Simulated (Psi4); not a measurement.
ClO, charge +1, triplet, geometry from GFN2-xTB (a state made from the parent by changing its charge; the spin is typed, not shown lowest); Psi4 with MP2/6-31G**.

The Psi4 input:
```
memory 2 GB

molecule {
1 3
Cl   -0.00000000   -0.00000000   -0.46314092
O     0.00000000    0.00000000    0.98417445
}

set {
  basis 6-31g**
  reference uhf
}

energy('mp2')
print_variables()
```

The log (banner, timings and long lists left out):

```
    SCF Algorithm Type (re)set to DF.

   => Loading Basis Set <=

    Name: 6-31G**
    Role: ORBITAL
    Keyword: BASIS

         ---------------------------------------------------------
                                   SCF
               by Justin Turney, Rob Parrish, Andy Simmonett
                          and Daniel G. A. Smith
                              UHF Reference
         ---------------------------------------------------------

  ==> Geometry <==

    Molecular point group: c2v
    Full point group: C_inf_v

    Geometry (in Angstrom), charge = 1, multiplicity = 3:

       Center              X                  Y                   Z               Mass
    ------------   -----------------  -----------------  -----------------  -----------------
         CL           0.000000000000     0.000000000000    -0.454238118500    34.968852682000
         O            0.000000000000     0.000000000000     0.993077251500    15.994914619570

  Running in c2v symmetry.

  Rotational constants: A = ************  B =      0.73328  C =      0.73328 [cm^-1]
  Rotational constants: A = ************  B =  21983.10657  C =  21983.10657 [MHz]
  Nuclear repulsion =   49.725237597055298

  Charge       = 1
  Multiplicity = 3
  Electrons    = 24
  Nalpha       = 13
  Nbeta        = 11

  ==> Algorithm <==

  SCF Algorithm Type is DF.
  DIIS enabled.
  MOM disabled.
  Fractional occupation disabled.
  Guess Type is SAD.
  Energy threshold   = 1.00e-08
  Density threshold  = 1.00e-08
  Integral threshold = 1.00e-12

  ==> Primary Basis <==

  Basis Set: 6-31G**
    Blend: 6-31G**
    Number of shells: 14
    Number of basis functions: 34
    Number of Cartesian functions: 34
    Spherical Harmonics?: false
    Max angular momentum: 2

   => Loading Basis Set <=

    Name: (6-31G** AUX)
    Role: JKFIT
    Keyword: DF_BASIS_SCF

  ==> Integral Setup <==

  SCF_SUBTYPE=INCORE selected. In-core MEM_DF algorithm will be used.
  Using in-core AOs.

  ==> MemDFJK: Density-Fitted J/K Matrices <==

    J tasked:                   Yes
    K tasked:                   Yes
    wK tasked:                   No
    Algorithm:                 Core
    Schwarz Cutoff:           1E-12
    Mask sparsity (%):       0.1730
    Fitting Condition:        1E-10

   => Auxiliary Basis Set <=

  Basis Set: (6-31G** AUX)
    Blend: CC-PVDZ-JKFIT
    Number of shells: 60
    Number of basis functions: 211
    Number of Cartesian functions: 211
    Spherical Harmonics?: false
    Max angular momentum: 3

  Minimum eigenvalue in the overlap matrix is 1.6122707307E-02.
  Reciprocal condition number of the overlap matrix is 3.4007341934E-03.
    Using symmetric orthogonalization.

  ==> Pre-Iterations <==

  SCF Guess: Superposition of Atomic Densities via on-the-fly atomic UHF (no occupation information).

   -------------------------
    Irrep   Nso     Nmo
   -------------------------
     A1        18      18
     A2         2       2
     B1         7       7
     B2         7       7
   -------------------------
    Total      34      34
   -------------------------

  ==> Iterations <==

                           Total Energy        Delta E     RMS |[F,P]|

   @DF-UHF iter SAD:  -534.07393290578534   -5.34074e+02   0.00000e+00
   @DF-UHF iter   1:  -533.72867620614363    3.45257e-01   1.99698e-02 DIIS/ADIIS
   @DF-UHF iter   2:  -533.81659864793278   -8.79224e-02   1.08985e-02 DIIS/ADIIS
   @DF-UHF iter   3:  -533.83447810569851   -1.78795e-02   4.17639e-03 DIIS/ADIIS
   @DF-UHF iter   4:  -533.83998357772145   -5.50547e-03   2.45900e-03 DIIS/ADIIS
   @DF-UHF iter   5:  -533.84317093285244   -3.18736e-03   1.10791e-03 DIIS/ADIIS
   @DF-UHF iter   6:  -533.84476720891735   -1.59628e-03   5.49731e-04 DIIS/ADIIS
   @DF-UHF iter   7:  -533.84517048614350   -4.03277e-04   8.48918e-05 DIIS
   @DF-UHF iter   8:  -533.84517807622001   -7.59008e-06   2.16695e-05 DIIS
   @DF-UHF iter   9:  -533.84517843301626   -3.56796e-07   7.77535e-06 DIIS
[...]

[...]
    Beta Virtual:

[...]
    Final Occupation by Irrep:
             A1    A2    B1    B2
    DOCC [     7,    0,    2,    2 ]
    SOCC [     0,    0,    1,    1 ]
    NA   [     7,    0,    3,    3 ]
    NB   [     7,    0,    2,    2 ]

  @DF-UHF Final Energy:  -533.84517850052964

   => Energetics <=

    Nuclear Repulsion Energy =             49.7252375970552976
    One-Electron Energy =                -826.6387585625071779
    Two-Electron Energy =                 243.0683424649222388
    Total Energy =                       -533.8451785005296415

  UHF NO Occupations:
  HONO-2 :    2 B1 1.9933543
  HONO-1 :    3 B2 1.0000000
  HONO-0 :    3 B1 1.0000000
  LUNO+0 :    4 B1 0.0066457
  LUNO+1 :    4 B2 0.0066457
  LUNO+2 :    8 A1 0.0041527
  LUNO+3 :    9 A1 0.0011549

Computation Completed

Properties will be evaluated at   0.000000,   0.000000,   0.000000 [a0]

Properties computed using the SCF density matrix

 Multipole Moments:

 ------------------------------------------------------------------------------------
     Multipole            Electronic (a.u.)      Nuclear  (a.u.)        Total (a.u.)
 ------------------------------------------------------------------------------------

 L = 1.  Multiply by 2.5417464519 to convert [e a0] to [Debye]
 Dipole X            :          0.0000000            0.0000000            0.0000000
 Dipole Y            :          0.0000000            0.0000000            0.0000000
 Dipole Z            :         -0.7579562            0.4205963           -0.3373599
 Magnitude           :                                                    0.3373599

 ------------------------------------------------------------------------------------

  //>>>>>>>>>>>>>>>>>>>>>>>>>>>>>>>>>>>//
  //               DFMP2               //
  //<<<<<<<<<<<<<<<<<<<<<<<<<<<<<<<<<<<//

   => Loading Basis Set <=

    Name: (6-31G** AUX)
    Role: RIFIT
    Keyword: DF_BASIS_MP2

	 --------------------------------------------------------
	                          DF-MP2
	      2nd-Order Density-Fitted Moller-Plesset Theory

	        Rob Parrish, Justin Turney, Andy Simmonett,
	           Ed Hohenstein, and C. David Sherrill
	 --------------------------------------------------------

	 --------------------------------------------------------
	                 NBF =    34, NAUX =   132
	 --------------------------------------------------------
	   CLASS    FOCC     OCC    AOCC    AVIR     VIR    FVIR
	   ALPHA       0      13      13      21      21       0
	    BETA       0      11      11      23      23       0
	 --------------------------------------------------------

	-----------------------------------------------------------
	 ==================> DF-MP2 Energies <====================
	-----------------------------------------------------------
	 Reference Energy          =    -533.8451785005296415 [Eh]
	 Singles Energy            =      -0.0000000000000000 [Eh]
	 Same-Spin Energy          =      -0.0871559578399149 [Eh]
	 Opposite-Spin Energy      =      -0.2058527217099381 [Eh]
	 Correlation Energy        =      -0.2930086795498530 [Eh]
	 Total Energy              =    -534.1381871800795125 [Eh]
	-----------------------------------------------------------
	 ================> DF-SCS-MP2 Energies <==================
	-----------------------------------------------------------
	 SCS Same-Spin Scale       =       0.3333333333333333 [-]
	 SCS Opposite-Spin Scale   =       1.2000000000000000 [-]
	 SCS Same-Spin Energy      =      -0.0290519859466383 [Eh]
	 SCS Opposite-Spin Energy  =      -0.2470232660519257 [Eh]
	 SCS Correlation Energy    =      -0.2760752519985640 [Eh]
	 SCS Total Energy          =    -534.1212537525282187 [Eh]
	-----------------------------------------------------------

  Variable Map:
  ----------------------------------------------------------------------------
[...]
  Array Variable Map:
  ----------------------------------------------------------------------------
[...]
[...]
```
